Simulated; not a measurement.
The numbers below are computed, except where a source is named.
La IX, 49 electrons, occupied as [Kr] 4d10 5s1 5p2 (not the ground configuration).

Level of theory: scalar-relativistic Kohn-Sham, r2SCAN, spin-polarised, spherical densities, finite nucleus; open shells are filled with parallel spins first (spin-orbit coupling, left out, can overturn this in heavy ions); meta-GGA in the generalised Kohn-Sham scheme; Fermi nuclear charge, rms radius 4.855 fm (a radial shooting solver on a logarithmic mesh with Libxc functionals).

Energy parts (eV):
part                      energy
total                 -230697.11
kinetic                244041.40
electron-nucleus      -553054.22
Hartree                 83769.41
exchange-correlation    -5453.70

Orbitals (lengths in bohr, moments of r in powers of bohr; r(90%) holds 90 % of the orbital's charge):
orbital  occ.  eigenvalue (eV)  r(90%)
1s up       1        -38922.80  0.0452
1s down     1        -38922.41  0.0452
2s up       1        -6305.380   0.166
2s down     1        -6305.285   0.166
2p up       3        -5659.420   0.153
2p down     3        -5659.177   0.153
3s up       1        -1439.461   0.418
3s down     1        -1439.225   0.417
3p up       3        -1231.954   0.423
3p down     3        -1231.655   0.423
3d up       5        -934.1661   0.406
3d down     5        -933.8557   0.406
4s up       1        -376.5382   0.935
4s down     1        -375.8049   0.935
4p up       3        -308.3714    1.00
4p down     3        -307.6458   0.999
4d up       5        -209.2311    1.13
4d down     5        -208.1981    1.12
5s up       1        -134.2570    2.00
5s down     0        -126.6362    1.99
5p up       2        -113.6038    2.17
5p down     0        -106.1841    2.21

The highest occupied level is 5p up at -113.60 eV. The configuration is held as typed, so some empty levels lie below it. The density falls to 0.001 e/bohr^3 at r = 2.82 bohr. The electron density at the nucleus is 3.645e+05 e/bohr^3 (large components only). The spin density at the nucleus is 200.0 e/bohr^3 (1s -0.2, 2s 1.1, 3s 1.2, 4s 3.4, 5s 194.5). Summed over all electrons, <r^2> = 19.97 bohr^2, which gives a Langevin (diamagnetic) susceptibility term of -15.8 x 10^-6 cm^3/mol.

The run behind this took 0.14 s of wall time on one thread (processor not recorded).
